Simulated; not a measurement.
All-electron atom: F IV in [He] 2s2 2p2 (the NIST ground configuration).

All-electron calculation, scalar-relativistic Kohn-Sham, PBEsol, spin-polarised, spherical densities, point nucleus; open shells are filled with parallel spins first. Program: a radial shooting solver on a logarithmic mesh with Libxc functionals.

Energy parts (hartree):
| part | energy |
|---|---|
| total | -95.21887 |
| kinetic | 95.21504 |
| electron-nucleus | -213.47657 |
| Hartree | 31.24790 |
| exchange-correlation | -8.20525 |

Orbitals (lengths in bohr, moments of r in powers of bohr; <r^-3> diverges for s and p1/2; r(max) is where P^2 peaks):
| orbital | occ. | eigenvalue (hartree) | r(max) | <r^4> | <r^-3> | <r> |
|---|---|---|---|---|---|---|
| 1s up | 1 | -27.17856 | 0.1146 | 0.004624 | - | 0.1766 |
| 1s down | 1 | -27.09151 | 0.1145 | 0.004547 | - | 0.1760 |
| 2s up | 1 | -3.42138 | 0.7154 | 1.427 | - | 0.8713 |
| 2s down | 1 | -3.21343 | 0.7243 | 1.570 | - | 0.8889 |
| 2p up | 2 | -2.75437 | 0.6193 | 1.414 | 12.20 | 0.8189 |
| 2p down | 0 | -2.53060 | 0.6335 | 1.650 | 11.62 | 0.8454 |

The highest occupied level is 2p up at -74.950 eV. For comparison, the ionisation energy in NIST's Atomic Spectra Database is 87.18 eV (semi-empirical). In exact Kohn-Sham theory the highest level is minus the ionisation energy, but local and semilocal functionals leave it too shallow, through self-interaction and a potential that decays too fast; potentials with the right tail come closer. Summed over all electrons, <r^2> = 3.576 bohr^2, which gives a Langevin (diamagnetic) susceptibility term of -2.83 x 10^-6 cm^3/mol. The density falls to 0.001 e/bohr^3 at r = 2.25 bohr. Spin moment in Bohr magnetons: 2.

The run behind this took 0.09 s of wall time on one thread (processor not recorded).
